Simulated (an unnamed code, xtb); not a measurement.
## Two structures of C4H8GaN

Structure I is a singlet given by its coordinates and structure II is `[CH3][Ga]([CH3])[CH2]C#N`, a singlet. Both are isolated molecules in the gas phase, relaxed with B3LYP-D3(BJ)/def2-SVP; the shapes shown needn't be the lowest conformers.

I (Å):

```csv
atom,x (Å),y (Å),z (Å)
C,0.3831,1.7344,-1.3970
C,-0.6998,-1.5518,-2.3513
C,-1.4640,-0.9151,3.0467
C,-1.1299,-0.6569,1.7866
Ga,-0.3642,-0.0639,-1.1057
N,-0.8276,-0.4230,0.6469
H,-0.3239,2.3461,-1.9811
H,0.5746,2.2397,-0.4395
H,1.3231,1.6792,-1.9685
H,0.2473,-2.0701,-2.5756
H,-1.1132,-1.1867,-3.3043
H,-1.3959,-2.2805,-1.9112
H,-1.9007,-1.8790,3.3127
H,-1.3024,-0.1649,3.8222
```

Close contacts (Å): C1–Ga5 1.97, C2–Ga5 1.97, C3–C4 1.33, C4–N6 1.20, Ga5–N6 1.85, C1–H7 1.10, C1–H8 1.10, C1–H9 1.10, C2–H10 1.10, C2–H11 1.10, C2–H12 1.10, C3–H13 1.09, C3–H14 1.09.

II (Å):

```xyz
14

C    -0.0056    1.0606   -1.9205
C    -0.8019   -1.4030    0.5145
C    -2.6360   -1.0513   -2.3260
C    -3.7333   -0.2206   -1.8770
Ga   -1.0520   -0.4496   -1.1967
N    -4.5474    0.4912   -1.4491
H     0.7757    1.4071   -1.2284
H     0.4710    0.7684   -2.8715
H    -0.6822    1.9025   -2.1427
H     0.0192   -0.9873    1.1166
H    -1.7337   -1.3512    1.1021
H    -0.5965   -2.4705    0.3270
H    -2.8671   -2.1142   -2.1579
H    -2.4465   -0.8876   -3.3979
```

Task: Estimate which is lower in electronic energy at CCSD(T)/def2-SVP + ΔMP2/def2-TZVPP, and by roughly how much.

Result: The CCSD(T)/def2-SVP + ΔMP2/def2-TZVPP calculation puts structure II lower, by 10.2 kcal/mol.

How the difference moves with the method:

```json
{"level": "B3LYP-D3(BJ)/def2-SVP", "geometry": "B3LYP-D3(BJ)/def2-SVP", "E(II) − E(I) (kcal/mol)": "−3.4", "departure from the last row (kcal/mol)": "+6.8", "job, with rough time for the two": "optimisation, 2.5 min"}
{"level": "HF/def2-SVP", "geometry": "B3LYP-D3(BJ)/def2-SVP", "E(II) − E(I) (kcal/mol)": "−7.7", "departure from the last row (kcal/mol)": "+2.5", "job, with rough time for the two": "part of the CCSD(T) run"}
{"level": "MP2/def2-SVP", "geometry": "B3LYP-D3(BJ)/def2-SVP", "E(II) − E(I) (kcal/mol)": "−11.4", "departure from the last row (kcal/mol)": "−1.3", "job, with rough time for the two": "part of the CCSD(T) run"}
{"level": "CCSD(T)/def2-SVP", "geometry": "B3LYP-D3(BJ)/def2-SVP", "E(II) − E(I) (kcal/mol)": "−10.1", "departure from the last row (kcal/mol)": "+0.1", "job, with rough time for the two": "single point"}
{"level": "CCSD(T)/def2-SVP + ΔMP2/def2-TZVPP", "geometry": "B3LYP-D3(BJ)/def2-SVP", "E(II) − E(I) (kcal/mol)": "−10.2", "departure from the last row (kcal/mol)": "", "job, with rough time for the two": "single point, 49 s"}
```

None of the levels shown reverses the order. The largest departure from CCSD(T)/def2-SVP + ΔMP2/def2-TZVPP is that of B3LYP-D3(BJ)/def2-SVP, 6.8 kcal/mol. A small imaginary or near-zero mode remains, so no thermal terms are given. Levels run at GFN2-xTB geometries aren't shown. The last row adds to CCSD(T) the change of the MP2 difference between the two basis sets, here −0.1 kcal/mol.

The correlated steps freeze 14 core orbitals; the filled d shell of Ga is correlated, in a basis made for valence electrons. Codes used: unnamed code, xtb 6.7.1; the last row on 2 threads of Intel(R) Xeon(R) 6975P-C (Granite Rapids) on a shared host.

Wall times with 14 atoms in the input: unnamed code (10 runs), 0.26 s to 1.8 min each. They ran on 2 threads of Intel Xeon 6975P-C (Granite Rapids). Each time covers all that its run computed. The machines were shared, and the unnamed code was a development build.
